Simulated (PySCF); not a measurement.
## MSi cations for M along the sixth-period p block

CCSD(T) with double-zeta basis sets in PySCF, for the lowest determinant that a PBE0 search found; no spin–orbit coupling. De refers to high-spin ground-configuration atoms (the charge goes to the atom of lower measured ionisation energy or higher electron affinity, which is not always the lowest computed limit).

```json
{"M": "Tl", "basis": "def2-SVP", "reference, frozen orbitals": "UHF, 9", "charged atom": "Tl+", "state (unpaired electrons)": "triplet (σ ↑, π ↑)", "Re (Å)": "3.294", "ωe (cm⁻¹)": "106", "De (eV)": "n/a"}
{"M": "Pb", "basis": "def2-SVP", "reference, frozen orbitals": "UHF, 9", "charged atom": "Pb+", "state (unpaired electrons)": "quartet (σ ↑, π ↑↑)", "Re (Å)": "2.649", "ωe (cm⁻¹)": "276", "De (eV)": "n/a"}
{"M": "Bi", "basis": "def2-SVP", "reference, frozen orbitals": "UHF, 9", "charged atom": "Bi+", "state (unpaired electrons)": "triplet (π ↑↑)", "Re (Å)": "2.647", "ωe (cm⁻¹)": "305", "De (eV)": "n/a"}
{"M": "At", "basis": "cc-pV(D+d)Z/cc-pVDZ-PP", "reference, frozen orbitals": "RHF, 9", "charged atom": "Si+", "state (unpaired electrons)": "singlet (closed shell)", "Re (Å)": "2.436", "ωe (cm⁻¹)": "408", "De (eV)": "n/a"}
```

The shortest bond is that of SiAt⁺ (2.436 Å), the longest that of TlSi⁺ (3.294 Å).

The rows differ in basis set, which adds steps of its own.

De is n/a where a free atom or ion gave no sound limit at this level.

The state changes along the series, so neighbouring rows are not always alike in their bonding.

Correlated steps freeze 9 core orbitals. These are scalar-relativistic numbers at best; spin–orbit coupling would shift them, the dissociation energy most. The CCSD T1 diagnostic is raised in SiAt⁺, a sign that a single reference may not be enough there. States were picked by a PBE0 search and need not be the measured ground states.
